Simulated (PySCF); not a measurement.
Intended: Cl2Mg, singlet, at a GFN2-xTB geometry (such geometries of metal compounds can be far from the true shape), PBE0/aug-cc-pVDZ (PySCF).

Input for PySCF:
```python
from pyscf import gto, scf, dft

mol = gto.Mole()
mol.atom = '''
Mg    0.19399681    0.27820801    0.27282162
Cl    1.38743119    0.24793396   -1.48450411
Cl   -1,52437011   -0.44431609    1.29192414
'''
mol.basis = 'aug-cc-pvdz'
mol.charge = 0
mol.spin = 0
mol.verbose = 5
mol.build()

mf = dft.RKS(mol)
mf.xc = 'pbe0'
mf.kernel()
mf.analyze()
```

It wrote (shortened):

```
1 Cl 5pz        -0.23243
1 Cl 3dxy       -0.00096
1 Cl 3dyz        0.00140
1 Cl 3dz^2       0.03927
1 Cl 3dxz       -0.06037
1 Cl 3dx2-y2     0.02056
1 Cl 4dxy       -0.00581
1 Cl 4dyz        0.00861
1 Cl 4dz^2       0.19236
1 Cl 4dxz       -0.29122
1 Cl 4dx2-y2     0.09818
2 Cl 1s         -0.00000
2 Cl 2s          0.00000
2 Cl 3s         -0.00000
2 Cl 4s          0.00000
2 Cl 5s         -0.00000
2 Cl 2px         0.00000
2 Cl 2py        -0.00000
2 Cl 2pz        -0.00000
2 Cl 3px         0.00000
2 Cl 3py         0.00000
2 Cl 3pz         0.00000
2 Cl 4px        -0.00000
2 Cl 4py        -0.00000
2 Cl 4pz        -0.00000
2 Cl 5px         0.00000
2 Cl 5py         0.00000
2 Cl 5pz         0.00000
2 Cl 3dxy        0.00000
2 Cl 3dyz       -0.00000
2 Cl 3dz^2       0.00000
2 Cl 3dxz        0.00000
2 Cl 3dx2-y2     0.00000
2 Cl 4dxy       -0.00000
2 Cl 4dyz        0.00000
2 Cl 4dz^2      -0.00000
2 Cl 4dxz       -0.00000
2 Cl 4dx2-y2    -0.00000
 ** Mulliken pop on meta-lowdin orthogonal AOs  **
 ** Mulliken pop  **
 ** Mulliken atomic charges  **
charge of    0Mg =     -0.04576
charge of    1Cl =     -0.95424
charge of    2Cl =      1.00000
Dipole moment(X, Y, Z, Debye): -6.03707, 251865691.28893, -3.07160
```

Q: What went wrong, and how is it mended?

A: A coordinate of atom 3 has a decimal comma. The run doesn't converge: `SCF not converged.`. Mend: use a decimal point.
```diff
 mol.atom = '''
-Mg    0.19399681    0.27820801    0.27282162
-Cl    1.38743119    0.24793396   -1.48450411
-Cl   -1,52437011   -0.44431609    1.29192414
+    Mg    0.193997    0.278208    0.272822
+    Cl    1.387431    0.247934   -1.484504
+    Cl   -1.524370   -0.444316    1.291924
 '''
```
The mended run converges to -1120.22901 Eh.
